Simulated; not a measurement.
Species: At9+. Configuration: [Xe] 4f14 5d8. Method: scalar-relativistic Kohn-Sham, PBEsol, spin-polarised, spherical densities, finite nucleus; open shells are filled with parallel spins first (spin-orbit coupling, left out, can overturn this in heavy ions); Fermi nuclear charge, rms radius 5.5391 fm; computed with a radial shooting solver on a logarithmic mesh with Libxc functionals.

Unscreened Slater integrals over Kohn-Sham orbitals (eV). They are taken over the spin-up orbitals.

F0(5d,5d): 23.487
F2(5d,5d): 12.571
F4(5d,5d): 8.5625
F0(5d,5p): 25.337
F2(5d,5p): 13.269
G1(5d,5p): 16.438
G3(5d,5p): 10.370
F0(5d,5s): 26.365
G2(5d,5s): 11.463
F0(5p,5p): 27.866
F2(5p,5p): 15.110
F0(5p,5s): 29.370
G1(5p,5s): 19.666
F0(5s,5s): 31.258

Derived for the open shells (J is the average intra-shell exchange parameter used in DFT+U). 5d: Racah B = F2/49 - 5 F4/441 = 0.1595 eV, C = 35 F4/441 = 0.6796 eV, C/B = 4.26, F4/F2 = 0.681, J = (F2 + F4)/14 = 1.510 eV.

The calculation behind this took 0.33 s of wall time on one thread (processor not recorded).
